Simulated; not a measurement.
# Nudged elastic band run: CH₅NOZn

input.yaml

```yaml
crystal:
  periodic: [false, false, false]
  atoms:
    - { symbol: "N", position_ang: [-0.902369, 2.326771, 0.177234] }
    - { symbol: Zn, position_ang: [-0.141431, 0.656005, 0.139896] }
    - { symbol: C, position_ang: [0.673998, -1.175736, 0.120508] }
    - { symbol: O, position_ang: [-0.082422, -1.95674, -0.784507] }
    - { symbol: H, position_ang: [-1.734159, 2.588499, -0.316681] }
    - { symbol: H, position_ang: [-0.473283, 3.152343, 0.549242] }
    - { symbol: H, position_ang: [1.727262, -1.135795, -0.185425] }
    - { symbol: H, position_ang: [0.664511, -1.62238, 1.122905] }
    - { symbol: H, position_ang: [0.267905, -2.832976, -0.823182] }
basis:
  gaussian: { orbitals: def2-SVP }
hamiltonian:
  xc: hf
neb:
  order_check: false
  images: 5
  f_tol: 0.03
  max_iterations: 56
  initial_path: idpp
  final_atoms:
    - { symbol: "N", position_ang: [-0.82981663, 2.36017881, 0.1043757] }
    - { symbol: Zn, position_ang: [-0.13547208, 0.65971262, 0.13082289] }
    - { symbol: C, position_ang: [0.64845664, -1.18681731, 0.14634128] }
    - { symbol: O, position_ang: [-0.00223546, -1.92336964, -0.87094581] }
    - { symbol: H, position_ang: [-0.76461298, 3.02116998, 0.85490331] }
    - { symbol: H, position_ang: [-1.49779246, 2.69507853, -0.56370538] }
    - { symbol: H, position_ang: [1.73217169, -1.15761596, -0.02620997] }
    - { symbol: H, position_ang: [0.50854948, -1.66544156, 1.12424629] }
    - { symbol: H, position_ang: [0.34076381, -2.80290446, -0.8998383] }
```

Command:

```bash
$ dft run input.yaml --threads 1 --pin off --max-ram 2048MiB --backend cpu --events-out ev --progress --plain --runs-dir out
```

Output, in part (warnings, iteration lines, the closing report on the highest movable image, with atoms numbered from 0):

```
NEB end point (image 0): max|allowed force component| = 5.242e-3 eV/Å (the criterion of neb.relax_end_points is 1.000e-2)
NEB end point (image 6): max|allowed force component| = 7.479e-3 eV/Å (the criterion of neb.relax_end_points is 1.000e-2)
NEB iter   1: max|band force component| = 4.329e-1 eV/Å  barrier→ = 0.0082 eV  barrier← = 0.0082 eV  CI = image 3  Δτ_max = 0.0189 Å  (249 SCF iters)
NEB iter   2: max|band force component| = 1.334e-1 eV/Å  barrier→ = 0.0017 eV  barrier← = 0.0017 eV  CI = image 3  Δτ_max = 0.0196 Å  (188 SCF iters)
NEB iter   3: max|band force component| = 7.753e-2 eV/Å  barrier→ = -0.0004 eV  barrier← = -0.0004 eV  CI = image 1  Δτ_max = 0.0272 Å  (191 SCF iters)
NEB iter   4: max|band force component| = 1.914e-2 eV/Å  barrier→ = -0.0005 eV  barrier← = -0.0005 eV  CI = image 1  Δτ_max = 0.0000 Å  (374 SCF iters)
Total energy: -52993.74290902 eV, -1947.4841314573 hartree
Atom 0 at    -0.900384     2.326510     0.248958 Å, force    -0.000889    -0.010315     0.003192 eV/Å
Atom 1 at    -0.153138     0.649672     0.170456 Å, force     0.000020    -0.005432    -0.003527 eV/Å
Atom 2 at     0.648766    -1.187953     0.126716 Å, force     0.001826     0.013138     0.007243 eV/Å
Atom 3 at     0.005182    -1.902510    -0.909950 Å, force    -0.004521    -0.004054    -0.007850 eV/Å
Atom 4 at    -1.820206     2.549800    -0.080812 Å, force    -0.001436     0.006285    -0.000253 eV/Å
Atom 5 at    -0.384378     3.178005     0.362519 Å, force     0.001342     0.008772    -0.001342 eV/Å
Atom 6 at     1.731705    -1.139718    -0.046543 Å, force    -0.000539    -0.002761     0.000714 eV/Å
Atom 7 at     0.517147    -1.695694     1.090813 Å, force     0.002154    -0.004726    -0.000279 eV/Å
Atom 8 at     0.355320    -2.778120    -0.962166 Å, force     0.002044    -0.000906     0.002101 eV/Å
Dipole moment:     0.257224    -0.083595     0.122194 e Å
```

It converged. The highest image is an end point: on this band no image between the ends rises above it.

Final band:

```
image  path coordinate (Å)  energy (kJ/mol)
    0                 0.00              0.0
    1                 0.43             -0.1
    2                 0.92             -0.1
    3                 1.40             -0.1
    4                 1.88             -0.1
    5                 2.36             -0.1
    6                 2.84              0.0
```

Run time: 88 s on 1 thread of Intel(R) Xeon(R) Platinum 8259CL CPU @ 2.50GHz (Skylake/Cascade Lake) (shared host), peak memory 0.23 GiB.
